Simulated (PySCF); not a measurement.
# From MP2 to CCSD(T): MNa along the halogens

MP2 and CCSD(T) in PySCF with def2-SVPD on every atom (core potentials on I, At), for the lowest determinant that a PBE0 search found; no spin–orbit coupling.

| molecule | state (unpaired electrons) | MP2 Re (Å) | MP2 ωe (cm⁻¹) | MP2 De (eV) | CCSD(T) Re (Å) | CCSD(T) ωe (cm⁻¹) | CCSD(T) De (eV) |
| --- | --- | --- | --- | --- | --- | --- | --- |
| NaF | singlet (closed shell) | 1.961 | 514 | 5.20 | 1.956 | 518 | 4.92 |
| NaCl | singlet (closed shell) | 2.417 | 347 | 4.21 | ? | ? | ? |
| NaI | singlet (closed shell) | 2.783 | 242 | 3.29 | 2.785 | 241 | 3.22 |
| NaAt | singlet (closed shell) | 2.866 | 224 | 3.03 | 2.868 | 223 | 2.98 |

(1) Estimate the CCSD(T) values of NaCl by adding the mean shift from MP2 to CCSD(T) of the other rows, and compare with the calculation.

(2) What are the mean differences of MP2 from CCSD(T) over the whole series?

In a basis of this size CCSD(T) is itself not converged; it tends to give bonds that are too long and too weak.

Correlated steps freeze the inner cores (2 to 6 orbitals); shallow outer-core shells are correlated. Correlated levels converge slowly with the basis: in double zeta they bind strong bonds too weakly, by up to about 1 eV, and carry superposition errors of some tenths. These are scalar-relativistic numbers at best; spin–orbit coupling would shift them, the dissociation energy most. Where the molecule has an RHF reference, its open-shell atoms are computed with UHF.

Answers

(1) The mean shifts are -0.0 pm, +1 cm⁻¹ and -0.13 eV, which give 2.417 Å, 348 cm⁻¹ and 4.08 eV. CCSD(T)/def2-SVPD gives Re = 2.419 Å, ωe = 346 cm⁻¹, De = 4.09 eV.

(2) Re -0.0 pm, ωe -0 cm⁻¹, De +0.13 eV.
